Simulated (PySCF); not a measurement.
C6H13 (SMILES [CH2]CCCCC), doublet, geometry from GFN2-xTB; TPSS/STO-3G (PySCF).

Starting point, a job that works:

Input for PySCF:
```python
from pyscf import gto, scf, dft

mol = gto.Mole()
mol.atom = '''
    C    -2.984304   -0.660411   -0.049732
    C    -1.586006   -0.519152    0.380820
    C    -0.856917    0.603593   -0.400736
    C     0.570746    0.841247    0.087124
    C     1.520023   -0.318180   -0.207262
    C     2.954014    0.020342    0.182711
    H    -3.222592   -1.201581   -0.945144
    H    -3.760645   -0.081530    0.411675
    H    -1.537857   -0.272486    1.444345
    H    -1.046296   -1.453511    0.209286
    H    -0.845535    0.345375   -1.461446
    H    -1.430415    1.526169   -0.287782
    H     0.559206    1.035025    1.162456
    H     0.955250    1.739271   -0.404346
    H     1.480386   -0.553927   -1.273347
    H     1.202748   -1.205457    0.343196
    H     3.615865   -0.817095   -0.025815
    H     3.016011    0.250377    1.244287
    H     3.308535    0.884742   -0.374909
'''
mol.basis = 'sto-3g'
mol.charge = 0
mol.spin = 1
mol.verbose = 4
mol.build()

mf = dft.UKS(mol)
mf.xc = 'tpss'
mf.kernel()
```

It converges to -233.67072 Eh.

Edit:
```diff
 mol.charge = 0
-mol.spin = 1
 mol.build()
```

Question: What does the program do after this edit?

Answer: spin was left out for an open shell. The program stops before any SCF cycle: `RuntimeError: Electron number 49 and spin 0 are not consistent`.

Edit:
```diff
 mf = dft.UKS(mol)
-mf.xc = 'tpss'
+mf.XC = 'tpss'
 mf.kernel()
```

Question: Predict the outcome of the edited job.

Answer: The functional was set on a name that is no attribute, so the default LDA ran. The run ends without an error, but with the wrong result: -231.30161 Eh against -233.67072 Eh for the correct input (2.37 Eh). Signs: functional in use LDA,VWN in place of tpss.

Edit:
```diff
 mf.xc = 'tpss'
+mf.disp = 'd3-bj'
 mf.kernel()
```

Question: What does the program do after this edit?

Answer: The dispersion key is misspelt. The program stops before any SCF cycle: `ValueError: Unknown dispersion version d3-bj.`.
